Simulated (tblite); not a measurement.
Compound: C4H7FOSi.
Atom-mapped SMILES: `[O:1]=[C:2]=[C:3]([F:4])[CH2:5][CH2:6][SiH3:7]` (hydrogens: H8, H9 on C5; H10, H11 on C6; H12, H13, H14 on Si7)

A start from a force field or distance geometry was refined with GFN2-xTB geometry optimisation, gas phase in tblite. Values at the start:

```
  coordinate    start
       O1=C2  1.178 Å
       C2=C3  1.302 Å
       C3–F4  1.336 Å
       C3–C5  1.509 Å
       C5–C6  1.536 Å
       C5–H8  1.104 Å
      C6–Si7  1.866 Å
      C6–H10  1.091 Å
     Si7–H12  1.476 Å
    O1–C2–C3   179.2°
    C2–C3–F4   119.4°
    C2–C3–C5   123.5°
    C3–C5–C6   111.5°
    F4–C3–C5   117.2°
   C5–C6–Si7   114.8°
 C2–C3–C5–C6     100°
C3–C5–C6–Si7     179°
```

Q: How do these coordinates change at the GFN2-xTB level?

A: 
| coordinate | GFN2-xTB (Å or °) | change |
| --- | --- | --- |
| C6–Si7 | 1.906 | +0.040 |
| C3–F4 | 1.366 | +0.030 |
| C5–H8 | 1.090 | -0.014 |
| Si7–H12 | 1.464 | -0.012 |
| O1=C2 | 1.167 | -0.011 |
| C5–C6 | 1.527 | -0.009 |
| C2=C3 | 1.301 | -0.001 |
| C3–C5 | 1.508 | -0.001 |
| C6–H10 | 1.091 | 0.000 |
| O1–C2–C3 | 173.5 | -5.7 |
| C5–C6–Si7 | 112.2 | -2.6 |
| C2–C3–F4 | 121.4 | +2.0 |
| F4–C3–C5 | 115.5 | -1.7 |
| C2–C3–C5 | 123.0 | -0.5 |
| C3–C5–C6 | 111.7 | +0.2 |
| C3–C5–C6–Si7 | 177 | -2 |
| C2–C3–C5–C6 | 103 | +3 |

The energy falls by 8.1 kJ/mol over 53 L-BFGS steps, the largest force on an atom goes from 1.25 to 0.007 eV/Å, and the atoms move by 0.065 Å rms after alignment. The bond that changes most is C6–Si7 (sp3 carbon bound to silicon to SiH3 silicon), which lengthens by 0.040 Å. Bonds longer at the end by more than 0.005 Å: 2 of 13; shorter: 7. Rotational constants go from 4476, 882.1, 777.4 to 4332, 897.1, 783.5 MHz.

Its GFN2-xTB frequencies are all real (lowest 47 cm⁻¹). The numbers are those of one conformer.

Shape of the structure used: `[O:1]=[C:2]=[C:3]([F:4])[CH2:5][CH2:6][SiH3:7]`: C2–C3–C5–C6 103°, C3–C5–C6–Si7 177°.

The numbers are calculated, not measured.

Wall-clock times with 14 atoms in the input: GFN2-xTB geometry optimisation, 0.3 s; GFN2-xTB harmonic vibrations run, 0.4 s. They ran on one thread of Arm Neoverse V1. This isn't a like-for-like benchmark. The hosts were shared, so the times are rough.
